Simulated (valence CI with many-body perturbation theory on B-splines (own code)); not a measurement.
**Energy levels of Db42+**

Method: relativistic CI+MBPT: three valence electrons over a frozen Dirac-Fock core [Kr] 4d10 4f14, a basis of 9 s, 9 p, 8 d, 6 f, 3 g, 1 h functions for each j, with the one-electron correlation potential Σ1, the two-electron term Σ2, the three-electron term Σ3, Breit, model QED; selected CI, second order for the rest, scaled by the run's own slope (own B-spline code, finite nucleus).

The last digits are not significant, and no measured levels were compared; by estimate large intervals hold to a few tenths of a per cent, small ones and those within an open d or f shell to about a per cent. The list stops below the first excitations out of the core. The start configuration was taken from a lighter ion of the sequence.

Levels 1 to 7 of 7, with energies above the lowest level, (5s^2 5p1/2) J=1/2. "Leading %" is the weight of the configuration and term that name the level; weights of strongly mixed levels are sums over their largest components and can fall short, so below about 35 % the name and the second component can differ from the true leading terms, or belong to a minority configuration. In the jj column 3d3/2^4 stands for four electrons in 3d with j = 3/2. Lifetimes count E1, E2, E3, M1 and M2 decay at the calculated energies, and are blank where another channel may lead or the interval is too uncertain; long ones can be off by a factor of two.

```
No.  Configuration  Term    J  E (cm⁻¹)  Leading %              Leading jj  Second component  Lifetime
  1          5s²5p   ²P°  1/2         0        100      5s^2 5p1/2 (100 %)                            
  2          5s5p²    ⁴P  1/2    778560         50      5s 5p1/2^2 (100 %)     32 % 5s5p² ²S   19.3 ps
  3          5s²5p   ²P°  3/2   1422300        100      5s^2 5p3/2 (100 %)                     11.5 ns
  4          5s5p²    ⁴P  3/2   2111900         88  5s 5p1/2 5p3/2 (100 %)      9 % 5s5p² ²D   39.0 ps
  5          5s5p²    ²D  5/2   2167900         63   5s 5p1/2 5p3/2 (99 %)     36 % 5s5p² ⁴P   44.0 ps
  6          5s5p²    ²D  3/2   2236600         59   5s 5p1/2 5p3/2 (98 %)     37 % 5s5p² ²P    678 fs
  7          5s5p²    ²P  1/2   2242000         69   5s 5p1/2 5p3/2 (99 %)     31 % 5s5p² ⁴P    448 fs
```

The ionisation energy to 5s² ¹S0 of the next ion comes out as 1783.9 eV. All 7 levels together are meant to be complete up to 2535200 cm⁻¹.

Time and hardware: the run behind this took 75 s (wall time) on one thread of Arm Neoverse V2. The host was shared with other jobs, which can slow a run.
